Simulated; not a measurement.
Reactions of CH₇NSi₂, SMILES `N=C([SiH3])[SiH3]`.

Program: an electronic-structure code. Geometries: PBE0-D4/def2-TZVP. ΔE: electronic, gas phase. CCSD(T)/CBS adds triple-zeta CCSD(T) − MP2 to the extrapolated MP2 energy (def2 sets, frozen cores). This one scheme is used for every species, atoms too. Functionals use def2-TZVPP. Open shells (•) are unrestricted, without spin–orbit coupling. Spin–orbit coupling would lower the free atoms: a little for C, Si. Each species was taken in one conformer, which may not be the lowest.

| reaction | CCSD(T)/CBS(def2) (eV) |
| --- | --- |
| `N=C([SiH3])[SiH3]` + H₂ → `N=C[SiH3]` + SiH₄ | -0.31 |
| `N=C([SiH3])[SiH3]` + `CNC` → `CN(C)[SiH3]` + `N=C[SiH3]` | ? |
| `N=C([SiH3])[SiH3]` + `N1[SiH2]P1` → `[SiH3]N1[SiH2]P1` + `N=C[SiH3]` | -0.87 |
| `N=C([SiH3])[SiH3]` + `[BH2][AlH][OH]` → `[BH2][AlH][O][SiH3]` + `N=C[SiH3]` | -1.21 |
| `N=C([SiH3])[SiH3]` + `C=C(F)S` → `C=C(F)S[SiH3]` + `N=C[SiH3]` | -0.73 |
| `N=C([SiH3])[SiH3]` → `N=C[SiH3]` + `[SiH2]` | 2.34 |
| `N=C([SiH3])[SiH3]` → `[SiH3]C1N[SiH2]1` | -0.12 |
| `N=C([SiH3])[SiH3]` → C• + 7 H• + N• + 2 Si• | 37.05 |
| `N=C([SiH3])[SiH3]` + `O[SiH2][SiH2]O` → `O[SiH2][SiH](O)[SiH3]` + `N=C[SiH3]` | ? |
| `N=C([SiH3])[SiH3]` + HCl → `N=C([SiH3])Cl` + SiH₄ | ? |

(1) Fill in the missing values. (An estimate is asked.)

Largest T1 diagnostic: 0.015, for `N1[SiH2]P1`.

## Answers

(1) The calculation gave: `N=C([SiH3])[SiH3]` + `CNC` → `CN(C)[SiH3]` + `N=C[SiH3]`: -0.56 eV; `N=C([SiH3])[SiH3]` + `O[SiH2][SiH2]O` → `O[SiH2][SiH](O)[SiH3]` + `N=C[SiH3]`: -0.11 eV; `N=C([SiH3])[SiH3]` + HCl → `N=C([SiH3])Cl` + SiH₄: +0.08 eV.

Wall times of runs on species here (2 to 13 atoms): PBE0-D4/def2-TZVPP single point (18 runs), 0.05 to 8.6 s each; PBE0-D4/def2-TZVP relaxation (18 runs), 0.15 s to 2.3 min each; CCSD(T)/def2-TZVPP single point (18 runs), 0.1 s to 9.1 min each; PBE0-D4/def2-TZVP vibrational analysis (16 runs), 0.15 s to 4.1 min each. They ran on 2 to 4 threads of various AMD EPYC, Arm Neoverse and Intel Xeon processors (where recorded). Some hosts were shared, so the times are rough. The program was a development build.
